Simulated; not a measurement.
`N#[C][In]([F])[Cl]` + `O=C/C=C\O` → `[F][In-]1([Cl])[O]C=CC=[O+]1` + `C#N` at 600 K and 1 bar (ligand exchange at the In–C bond).

Isolated molecules relaxed with PBE0-D4/def2-TZVP; ΔE leaves out vibrations. CBS: MP2 limit from def2 TZ/QZ plus the TZ coupled-cluster correction, frozen cores. This one scheme is used for every species. Elements past krypton have def2 core potentials. For In outer-core shells are correlated without core-valence functions, which leaves a few kJ/mol of doubt a bond. One conformer a species, not always the lowest.

| species | CCSD(T)/CBS energy (Eh) | H − E (kJ/mol) | S (J/(mol·K)) |
| --- | --- | --- | --- |
| `N#[C][In]([F])[Cl]` | -842.19796 | 75.9 | 427.2 |
| `O=C/C=C\O` | -266.88308 | 222.3 | 356.1 |
| `[F][In-]1([Cl])[O]C=CC=[O+]1` | -1015.80509 | 235.3 | 529.0 |
| `C#N` | -93.32098 | 64.3 | 228.4 |

H − E and S are ideal-gas, rigid-rotor, harmonic terms from PBE0-D4/def2-TZVP, for one conformer and one mirror image of each species. 1 Eh = 2625.50 kJ/mol, R = 8.31446 J/(mol·K).

**Question.** By hand: ΔE, ΔH, ΔS and ΔG.

**Answer.** ΔE = (-1015.80509) + (-93.32098) − (-842.19796) − (-266.88308) = -0.04503 Eh = -118.2 kJ/mol. Δ(H − E) = 235.3 + 64.3 − 75.9 − 222.3 = 1.4, so ΔH = -116.8 kJ/mol. ΔS = 529.0 + 228.4 − 427.2 − 356.1 = -25.9 J/(mol·K). ΔG = -116.8 − 600 × (-25.9)/1000 = -101.3 kJ/mol.

**Question.** By hand: the equilibrium constant, and the temperature at which ΔG would vanish if ΔH and ΔS stayed fixed.

**Answer.** log₁₀ K = −ΔG/(RT ln 10) = 8.8. ΔG = 0 at ΔH/ΔS = 4510 K, far beyond where these terms or the molecules hold.

ΔH outweighs TΔS. A doubt of 5 kJ/mol in ΔE shifts log₁₀ K by 0.4 here. Other conformers and mirror images would add mixing entropy, several J/(mol·K) or more a flexible species. Modes under 60 cm⁻¹, often nearly free rotors, make the harmonic entropy too high. These are equilibria of isolated gas molecules and say nothing of rates. Largest T1 diagnostic: 0.018 (customary marks: 0.02 for closed shells, 0.045 for open ones).

Wall-clock times of runs on species here (3 to 11 atoms): PBE0-D4/def2-TZVP relaxation (4 runs), 1.3 to 47 s each on 2 threads, plus one NVIDIA H100 GPU for one of the runs; PBE0-D4/def2-TZVP vibrational analysis (4 runs), 3.6 s to 3.9 min each on 2 threads, plus one NVIDIA H100 GPU for one of the runs. The processor was AMD EPYC 7R13 (where recorded). Some hosts and some GPUs were shared, and the program was a development build.
